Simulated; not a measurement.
Trial structure: TiN, multiplicity 4.

```xyz
2

Ti     0.0046     0.0285    -1.1301
N     -0.0046    -0.0285     1.1301
```
Charge 0, spin multiplicity 4.

The numbers are results of r2SCAN/def2-TZVP, unrestricted as run, not measurements.

After 9 energy evaluations the energy has fallen by 178.7 kJ/mol and the intended bonds are there. The end point (C∞v): minimum.

Final geometry:
```xyz
2

Ti     0.0034     0.0209    -0.8287
N     -0.0034    -0.0209     0.8287
```

At this level the state lies 118.6 kJ/mol above the end found at multiplicity 2. At the end point <S²> = 3.76. Bonds are judged by distance (1.2 times the sum of covalent radii, 1.32 for bridging hydrogen, 1.5 where pieces are held stiffly; atoms across a flat four-ring of two O, N, S or halogen bridges, and doubly bridged s-block atoms, are not joined).
